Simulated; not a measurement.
Program: an electronic-structure code. Geometries: PBE0-D4/def2-TZVP. ΔE: electronic, gas phase. CBS: MP2 limit from def2 TZ/QZ plus the TZ coupled-cluster correction, frozen cores. Each species was taken in one conformer, which may not be the lowest.

Reaction (ligand exchange at a B–C bond): `B/C=C(\Cl)C=C` + `C=C(O)[SiH3]` → `BOC(=C)[SiH3]` + `C=CC(=C)Cl`

```json
{"species": "`B/C=C(\\Cl)C=C`", "CCSD(T)/CBS(def2) energy (Eh)": "-640.33778"}
{"species": "`C=C(O)[SiH3]`", "CCSD(T)/CBS(def2) energy (Eh)": "-443.92889"}
{"species": "`BOC(=C)[SiH3]`", "CCSD(T)/CBS(def2) energy (Eh)": "-469.35478"}
{"species": "`C=CC(=C)Cl`", "CCSD(T)/CBS(def2) energy (Eh)": "-614.95589"}
```

Problem. Work out ΔE.

Solution. ΔE = (-469.35478) + (-614.95589) − (-640.33778) − (-443.92889) = -0.04400 Eh = -27.6 kcal/mol.

Largest T1 diagnostic among the species: 0.014.

From PBE to PBE0 (25 % exact exchange), in def2-TZVPP and without D4, ΔE moves by −0.9 kcal/mol. In def2-TZVPP, CCSD(T) changes the Hartree–Fock value by +0.9 kcal/mol (the triples alone add +0.4 kcal/mol) and MP2 changes it by +1.8 kcal/mol.

Wall times of runs on species here (10 to 12 atoms): PBE0-D4/def2-TZVPP single point (4 runs), 2.4 to 3.3 s each; PBE0-D4/def2-TZVP vibrational analysis (2 runs), 2.1 to 3.6 min each. They ran on 2 to 4 threads of various AMD EPYC and Arm Neoverse processors (where recorded). Some hosts were shared, and the program was a development build.
